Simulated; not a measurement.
The numbers below are computed, except where a source is named.
The thorium ion Th4+, 86 electrons, occupied as [Xe] 4f14 5d10 6s1 6p6 7p1 (not the ground configuration). Code: a radial shooting solver on a logarithmic mesh with Libxc functionals. Model: scalar-relativistic Kohn-Sham, SOGGA, spin-unpolarised, spherical densities, finite nucleus; Fermi nuclear charge, rms radius 5.7848 fm.

Radial electron density D(r) = 4 pi r^2 rho(r):

```
   r/bohr * D(r) (the largest magnitude, 173, reaches the edge; | marks zero)
0.0008971 |    *
 0.001226 |       *
 0.001688 |           *
 0.002306 |                *
  0.00315 |                       *
 0.004304 |                              *
 0.005926 |                                    *
 0.008096 |                                        *
  0.01106 |                                       *
  0.01523 |                                    *
  0.02081 |                                    *
  0.02843 |                                            *
  0.03915 |                                                      *
  0.05349 |                                                    *
  0.07307 |                                           *
  0.09983 |                                                 *
   0.1375 |                                                  *
   0.1878 |                                  *
   0.2566 |                                  *
   0.3533 |                                  *
   0.4827 |                 *
   0.6595 |           *
   0.9082 |       *
    1.241 |   *
    1.695 | *
    2.316 |*
    3.189 *
    4.357 *
    5.952 *
    8.196 *
```

D(r) has 4 maxima, at r = 0.00898, 0.0438, 0.122, 0.304 bohr, and minima at 0.0179, 0.0773, 0.217 bohr, inside which lie 1.84, 10.88, 30.17 electrons.

Timing: the calculation behind this took 0.23 s (wall time) on one thread (processor not recorded).
